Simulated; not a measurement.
Values are calculated unless marked as measured or tabulated.
Exchange energies: the exact (Fock) value of the Kohn-Sham orbitals and density-functional approximations, as 100 (|E| - |E exact|)/|E exact|, negative where the magnitude is too small. Species: Zn [Ar] 3d10 4s2; Mc [Rn] 5f14 6d10 7s2 7p3; Ac3+ [Rn]; Og [Rn] 5f14 6d10 7s2 7p6. Level of theory: non-relativistic Kohn-Sham, exchange-only LDA, spin-polarised, spherical densities, point nucleus (a radial shooting solver on a logarithmic mesh with Libxc functionals). Every spin shell is full or empty, so the densities are truly spherical. Functionals are evaluated on that one density, not self-consistently.

| functional | Zn | Mc | Ac3+ | Og |
|---|---|---|---|---|
| exact (hartree) | -69.3055 | -620.246 | -407.764 | -645.552 |
| LDA | -5.59 | -3.25 | -3.67 | -3.22 |
| B88 | +0.48 | +0.01 | +0.02 | +0.01 |
| PBE | -0.01 | -0.36 | -0.38 | -0.35 |
| revPBE | +0.21 | -0.30 | -0.30 | -0.30 |
| PW86 | +0.58 | -0.53 | -0.47 | -0.54 |
| OPTX | +1.07 | +2.27 | +1.97 | +2.29 |
| WC | -0.65 | -0.56 | -0.63 | -0.56 |
| SOGGA | -2.32 | -1.59 | -1.77 | -1.57 |
| EV93 | +0.59 | -0.63 | -0.59 | -0.63 |
| TPSS | +0.37 | -0.53 | -0.49 | -0.54 |
| SCAN | +0.53 | -0.08 | 0.00 | -0.09 |
| r2SCAN | +0.27 | -0.29 | -0.24 | -0.30 |
| TASK | -2.41 | -1.61 | -1.78 | -1.60 |

Run times: 4 timed runs behind this needed 0.14 to 0.33 s of wall time each, on one thread (processor not recorded).
